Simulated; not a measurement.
Gas-phase electronic energies from the program, PBE0-D4/def2-TZVP geometries. CBS: MP2 limit from def2 TZ/QZ plus the TZ coupled-cluster correction, frozen cores. This one scheme is used for every species. Functionals use def2-TZVPP. For Mg outer-core shells are correlated without core-valence functions, which leaves a few kJ/mol of doubt a bond. One conformer a species, not always the lowest.

Reaction (ligand exchange at a Mg–S bond): `C[S][Mg][SH]` + H₂S → `[SH][Mg][SH]` + CH₃SH

```json
{"level": "PBE-D4", "ΔE (kcal/mol)": "-4.3"}
{"level": "ωB97X-V", "ΔE (kcal/mol)": "-4.8"}
{"level": "ωB97M-V", "ΔE (kcal/mol)": "-4.7"}
{"level": "HF/def2-TZVPP", "ΔE (kcal/mol)": "-5.4"}
```

Task: What does CCSD(T)/CBS give? (An estimate is asked.)

Result: Computed: -4.3 kcal/mol. The listed levels differ from it by 0.0, -0.5, -0.4, -1.1 kcal/mol.

Largest T1 diagnostic among the species: 0.009.

In def2-TZVPP, CCSD(T) changes the Hartree–Fock value by +1.0 kcal/mol (the triples alone add +0.2 kcal/mol) and MP2 changes it by +1.0 kcal/mol.

CCSD(T)/CBS has its own doubt, a few kJ/mol and more with outer-core shells, so smaller differences from it don't rank the levels.

Wall-clock times of runs on species here (3 to 8 atoms): PBE-D4/def2-TZVPP single point (4 runs), 0.2 to 2.7 s each; PBE0-D4/def2-TZVP relaxation (4 runs), 0.6 s to 1.9 min each. They ran on 2 to 4 threads of various AMD EPYC, Arm Neoverse and Intel Xeon processors (where recorded). Some hosts were shared, so the times are rough. The program was a development build.
